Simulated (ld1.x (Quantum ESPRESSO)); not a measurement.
**PBEsol ultrasoft dataset for tellurium (Te), scalar-relativistic all-electron reference.**

Input for ld1.x (Quantum ESPRESSO) 7.5:

```
&input
   title='Te', zed=52., rel=1, dft='PBESOL', iswitch=3,
   config='[Kr] 4d10 5s2 5p3.75',
   nld=3, rlderiv=2.30, eminld=-5.0, emaxld=5.0, deld=0.02
 /
 &inputp
   pseudotype=3, tm=.true., lloc=-1, rcloc=1.20,
   nlcc=.false.,
   file_pseudopw='Te.UPF', file_wfcaegen='ae.wfc', file_wfcncgen='nc.wfc', file_beta='beta', file_chi='chi', file_wfcusgen='us.wfc'
 /
6
5S  1  0   2.00   0.00  1.50  1.70  0.0
5S  1  0   0.00   1.00  1.50  1.70  0.0
5P  2  1   3.75   0.00  1.80  2.10  0.0
5P  2  1   0.00   0.50  1.80  2.10  0.0
4D  3  2  10.00   0.00  1.25  1.45  0.0
4D  3  2   0.00   1.05  1.25  1.45  0.0
 &test
   configts(1)='4d10 5s2 5p3.75'
 /
```

Command:

```bash
ld1.x < Te.in > Te.out
```

Resulting log (shortened: banner, matrices, multipoles, cross overlaps and the repeated all-electron block are left out):

```
Program LD1 v.7.5
     --------------------------- All-electron run ----------------------------

     Te
     scalar relativistic calculation

     atomic number is 52.00
     dft =PBESOL   lsd =0 sic =0 latt =0  beta=0.20 tr2=1.0E-14
     Exchange-correlation= PBESOL
                           (   1   4  10   8   0   0   0)
     mesh =1245 r(mesh) =  99.36066 a.u. xmin = -7.00 dx = 0.01250
     1 Ry =  13.60569312 eV, c = 137.03599908

     n l     nl                  e(Ry)          e(Ha)          e(eV)
     1 0     1S 1( 2.00)     -2323.6901     -1161.8451    -31615.4147
     2 0     2S 1( 2.00)      -356.4892      -178.2446     -4850.2830
     2 1     2P 1( 6.00)      -320.0830      -160.0415     -4354.9511
     3 0     3S 1( 2.00)       -71.0494       -35.5247      -966.6769
     3 1     3P 1( 6.00)       -59.2172       -29.6086      -805.6911
     4 0     4S 1( 2.00)       -12.2206        -6.1103      -166.2698
     4 1     4P 1( 6.00)        -8.5520        -4.2760      -116.3561
     3 2     3D 1(10.00)       -41.3155       -20.6578      -562.1262
     4 2     4D 1(10.00)        -3.2124        -1.6062       -43.7065
     5 0     5S 1( 2.00)        -1.2593        -0.6296       -17.1336
     5 1     5P 1( 3.75)        -0.5736        -0.2868        -7.8043

     final scf error:  4.9E-16 reached in  26 iterations

     Etot =  -13583.047526 Ry,   -6791.523763 Ha, -184806.776317 eV

     Ekin =   14230.882254 Ry,    7115.441127 Ha,  193621.016817 eV
     Encl =  -32856.622997 Ry,  -16428.311499 Ha, -447037.129560 eV
     Eh   =    5387.763058 Ry,    2693.881529 Ha,   73304.250784 eV
     Exc  =    -345.069841 Ry,    -172.534920 Ha,   -4694.914358 eV

     normalization and overlap integrals

     s(1S/1S) =  1.000000  <r> =   0.0278  <r2> =    0.0010  r(max) =   0.0178
     s(2S/2S) =  1.000000  <r> =   0.1199  <r2> =    0.0169  r(max) =   0.1014
     s(2P/2P) =  1.000000  <r> =   0.1048  <r2> =    0.0134  r(max) =   0.0810
     s(3S/3S) =  1.000000  <r> =   0.3223  <r2> =    0.1187  r(max) =   0.2934
     s(3P/3P) =  1.000000  <r> =   0.3204  <r2> =    0.1191  r(max) =   0.2861
     s(4S/4S) =  1.000000  <r> =   0.7647  <r2> =    0.6611  r(max) =   0.7038
     s(4P/4P) =  1.000000  <r> =   0.8212  <r2> =    0.7694  r(max) =   0.7399
     s(3D/3D) =  1.000000  <r> =   0.2969  <r2> =    0.1044  r(max) =   0.2372
     s(4D/4D) =  1.000000  <r> =   0.9722  <r2> =    1.1119  r(max) =   0.8076
     s(5S/5S) =  1.000000  <r> =   2.0703  <r2> =    4.8625  r(max) =   1.7972
     s(5P/5P) =  1.000000  <r> =   2.6094  <r2> =    7.8528  r(max) =   2.1410

     ------------------------ End of All-electron run ------------------------

     --------------------- Generating US pseudopotential ---------------------

      Generating local potential from pseudized AE potential:
      Matching radius rcloc =   1.2000

      Local pseudo, rcloc= 1.190 Estimated cut-off energy=    17.58 Ry

      Wfc   5S  rcut= 1.490  Using Troullier-Martins method
      Wfc-us  5S rcutus= 1.688  Estimated cut-off energy=    15.16 Ry

      Wfc   5S  rcut= 1.490  Using Troullier-Martins method
      Wfc-us  5S rcutus= 1.688  Estimated cut-off energy=    18.31 Ry

      Wfc   5P  rcut= 1.820  Using Troullier-Martins method
      Wfc-us  5P rcutus= 2.114  Estimated cut-off energy=    16.67 Ry

      Wfc   5P  rcut= 1.820  Using Troullier-Martins method
      Wfc-us  5P rcutus= 2.114  Estimated cut-off energy=    18.51 Ry

      Wfc   4D  rcut= 1.251  Using Troullier-Martins method
      Wfc-us  4D rcutus= 1.453  Estimated cut-off energy=    56.70 Ry

      Wfc   4D  rcut= 1.251  Using Troullier-Martins method
      Wfc-us  4D rcutus= 1.453  Estimated cut-off energy=    98.89 Ry

     ------------------- End of pseudopotential generation -------------------

     Computing logarithmic derivative in   2.29338
     Computing logarithmic derivative in   2.29338
     Computing the partial wave expansion
     R is outside the sphere for l=    0 j= 0.00
     R is outside the sphere for l=    0 j= 0.00
     R is outside the sphere for l=    1 j= 0.00
     R is outside the sphere for l=    1 j= 0.00
     R is outside the sphere for l=    2 j= 0.00
     R is outside the sphere for l=    2 j= 0.00

     ---------------------- Testing the pseudopotential ----------------------

     Te
     scalar relativistic calculation

     atomic number is 52.00   valence charge is 16.00
     dft =PBESOL   lsd =0 sic =0 latt =0  beta=0.20 tr2=1.0E-14
     mesh =1245 r(mesh) =  99.36066 xmin = -7.00 dx = 0.01250

     n l     nl             e AE (Ry)        e PS (Ry)    De AE-PS (Ry)
     3 2     4D   1(10.00)       -3.21237       -3.21238        0.00000
     1 0     5S   1( 2.00)       -1.25930       -1.25930        0.00001
     2 1     5P   1( 3.75)       -0.57361       -0.57361        0.00000

     eps = 7.0E-15  iter =  8

     Etot =  -13583.047526 Ry,   -6791.523763 Ha, -184806.776317 eV
     Etotps =  -188.601571 Ry,     -94.300786 Ha,   -2566.055103 eV

     Ekin =      71.513657 Ry,      35.756829 Ha,     972.992877 eV
     Encl =    -450.162414 Ry,    -225.081207 Ha,   -6124.771662 eV
     Ehrt =     157.818828 Ry,      78.909414 Ha,    2147.234537 eV
     Ecxc =     -19.501663 Ry,      -9.750831 Ha,    -265.333636 eV
     Epseu=      51.730020 Ry,      25.865010 Ha,     703.822781 eV

     ---------------------- End of pseudopotential test ----------------------
```

Note: ghost states, extra bound levels that the all-electron valence spectrum of the same l lacks: s at -297.6 eV, p at -49.9 eV (d not tested). A true bound ghost makes a file unfit for plane-wave use. Its overlap operator is not positive definite in a basis up to 400 Ry (lowest eigenvalue d -2.12), so the file is unfit for use: the generalised eigenproblem breaks down once the basis is large enough, and its test numbers describe a broken file.

Generation and configuration tests took about 2.7 s on one core of a shared server CPU.

Transferability test of the new file with ld1.x, input:

```
&input
   title='Te', zed=52., rel=1, dft='PBESOL', iswitch=2,
   config='[Kr] 4d10 5s2 5p3.75'
 /
 &test
   file_pseudo='Te.UPF', nconf=8,
   configts(1)='4d10 5s2 5p3.75',
   configts(2)='4d10 5s2 5p4',
   configts(3)='4d10 5s2 5p3',
   configts(4)='4d10 5s2 5p2',
   configts(5)='4d10 5s2 5p0',
   configts(6)='4d9 5s2 5p5',
   configts(7)='4d10 5s1 5p5',
   configts(8)='4d10 5s2 5p1'
 /
```

```bash
ld1.x < Te.test.in > Te.test.out
```

Pseudopotential blocks of its output, shortened (energy terms left out):

```
     ---------------------- Testing the pseudopotential ----------------------

     n l     nl             e AE (Ry)        e PS (Ry)    De AE-PS (Ry)
     3 2     4D   1(10.00)       -3.21237       -3.21238        0.00000
     1 0     5S   1( 2.00)       -1.25930       -1.25930        0.00001
     2 1     5P   1( 3.75)       -0.57361       -0.57361        0.00000

     eps = 5.7E-15  iter =  8

     Etot =  -13583.047526 Ry,   -6791.523763 Ha, -184806.776317 eV
     Etotps =  -188.601571 Ry,     -94.300785 Ha,   -2566.055092 eV

     ---------------------- End of pseudopotential test ----------------------

          ---------------------- Testing the pseudopotential ----------------------

     n l     nl             e AE (Ry)        e PS (Ry)    De AE-PS (Ry)
     3 2     4D   1(10.00)       -3.05666       -3.05725        0.00059
     1 0     5S   1( 2.00)       -1.11363       -1.11366        0.00003
     2 1     5P   1( 4.00)       -0.43862       -0.43861       -0.00001

     eps = 8.2E-15  iter = 17

     Etot =  -13583.173909 Ry,   -6791.586954 Ha, -184808.495841 eV
     Etotps =  -188.727985 Ry,     -94.363992 Ha,   -2567.775045 eV
     dEtot_ae =      -0.126383 Ry
     dEtot_ps =      -0.126414 Ry,   Delta E=       0.000032 Ry

     ---------------------- End of pseudopotential test ----------------------

          ---------------------- Testing the pseudopotential ----------------------

     n l     nl             e AE (Ry)        e PS (Ry)    De AE-PS (Ry)
     3 2     4D   1(10.00)       -3.72087       -3.71859       -0.00228
     1 0     5S   1( 2.00)       -1.72772       -1.72767       -0.00005
     2 1     5P   1( 3.00)       -1.00816       -1.00822        0.00005

     eps = 8.8E-15  iter = 21

     Etot =  -13582.457072 Ry,   -6791.228536 Ha, -184798.742778 eV
     Etotps =  -188.010951 Ry,     -94.005476 Ha,   -2558.019309 eV
     dEtot_ae =       0.590454 Ry
     dEtot_ps =       0.590619 Ry,   Delta E=      -0.000165 Ry

     ---------------------- End of pseudopotential test ----------------------

          ---------------------- Testing the pseudopotential ----------------------

     n l     nl             e AE (Ry)        e PS (Ry)    De AE-PS (Ry)
     3 2     4D   1(10.00)       -4.47959       -4.47311       -0.00647  !
     1 0     5S   1( 2.00)       -2.41080       -2.41066       -0.00014
     2 1     5P   1( 2.00)       -1.64323       -1.64338        0.00015

     eps = 1.3E-15  iter = 46

     Etot =  -13581.136391 Ry,   -6790.568195 Ha, -184780.773992 eV
     Etotps =  -186.689822 Ry,     -93.344911 Ha,   -2540.044425 eV
     dEtot_ae =       1.911136 Ry
     dEtot_ps =       1.911749 Ry,   Delta E=      -0.000613 Ry

     ---------------------- End of pseudopotential test ----------------------

          ---------------------- Testing the pseudopotential ----------------------

     n l     nl             e AE (Ry)        e PS (Ry)    De AE-PS (Ry)
     3 2     4D   1(10.00)       -6.21503       -6.19595       -0.01907  !
     1 0     5S   1( 2.00)       -3.91848       -3.91702       -0.00147
     2 1     5P   1( 0.00)       -3.04816       -3.04739       -0.00077

     eps = 7.5E-15  iter = 23

     Etot =  -13576.470756 Ry,   -6788.235378 Ha, -184717.294797 eV
     Etotps =  -182.022994 Ry,     -91.011497 Ha,   -2476.549000 eV
     dEtot_ae =       6.576770 Ry
     dEtot_ps =       6.578576 Ry,   Delta E=      -0.001806 Ry

     ---------------------- End of pseudopotential test ----------------------

          ---------------------- Testing the pseudopotential ----------------------

     n l     nl             e AE (Ry)        e PS (Ry)    De AE-PS (Ry)
     3 2     4D   1( 9.00)       -3.51262       -3.61294        0.10032  !
     1 0     5S   1( 2.00)       -1.24857       -1.25678        0.00821  !
     2 1     5P   1( 5.00)       -0.51626       -0.51397       -0.00229

     eps = 9.9E-15  iter = 53

     Etot =  -13580.367736 Ry,   -6790.183868 Ha, -184770.315908 eV
     Etotps =  -185.869539 Ry,     -92.934769 Ha,   -2528.883904 eV
     dEtot_ae =       2.679791 Ry
     dEtot_ps =       2.732032 Ry,   Delta E=      -0.052241 Ry

     ---------------------- End of pseudopotential test ----------------------

          ---------------------- Testing the pseudopotential ----------------------

     n l     nl             e AE (Ry)        e PS (Ry)    De AE-PS (Ry)
     3 2     4D   1(10.00)       -3.15546       -3.16499        0.00952  !
     1 0     5S   1( 1.00)       -1.16895       -1.16941        0.00046
     2 1     5P   1( 5.00)       -0.47910       -0.47900       -0.00010

     eps = 9.4E-15  iter = 43

     Etot =  -13582.491441 Ry,   -6791.245721 Ha, -184799.210392 eV
     Etotps =  -188.045177 Ry,     -94.022588 Ha,   -2558.484971 eV
     dEtot_ae =       0.556085 Ry
     dEtot_ps =       0.556394 Ry,   Delta E=      -0.000308 Ry

     ---------------------- End of pseudopotential test ----------------------

          ---------------------- Testing the pseudopotential ----------------------

     n l     nl             e AE (Ry)        e PS (Ry)    De AE-PS (Ry)
     3 2     4D   1(10.00)       -5.31472       -5.30272       -0.01200  !
     1 0     5S   1( 2.00)       -3.14526       -3.14485       -0.00041
     2 1     5P   1( 1.00)       -2.32733       -2.32743        0.00011

     eps = 8.0E-15  iter = 23

     Etot =  -13579.155171 Ry,   -6789.577586 Ha, -184753.818130 eV
     Etotps =  -184.707922 Ry,     -92.353961 Ha,   -2513.079307 eV
     dEtot_ae =       3.892355 Ry
     dEtot_ps =       3.893648 Ry,   Delta E=      -0.001293 Ry

     ---------------------- End of pseudopotential test ----------------------
```
